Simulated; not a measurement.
Relaxations of different proposals for one formula. [SiH2]+. Multiplicity 2 throughout.

Calculation: frozen-core CCSD(T)/def2-TZVP, unrestricted as run.

```csv
,start,first stationary point,final structure,point group,ΔE (kcal/mol)
A,bent 90,minimum,"same bonds, bent, 120°",C2v,0.0
B,bent 120,minimum,"same bonds, bent, 120°",C2v,0.0
C,linear,first-order saddle (D∞h; linear; against the end: sorted bond angles differing by up to 60°),"same bonds, bent, 120°",C2v,0.0
D,bent 150,minimum,"same bonds, bent, 120°",C2v,0.0
```

A symmetric start tends to keep its symmetry and may stop on a saddle point; such points were followed down their imaginary modes. ΔE is the electronic energy of the final structure above the lowest one found. Bonds are judged by distance (1.2 times the sum of covalent radii, 1.32 for bridging hydrogen, 1.5 where pieces are held stiffly; atoms across a flat four-ring of two O, N, S or halogen bridges, and doubly bridged s-block atoms, are not joined). An optimiser finds the nearest stationary point, so a lower structure may exist.
C: Runs at its linear first point give bends that are not degenerate, as for one component of a Π or Δ state.
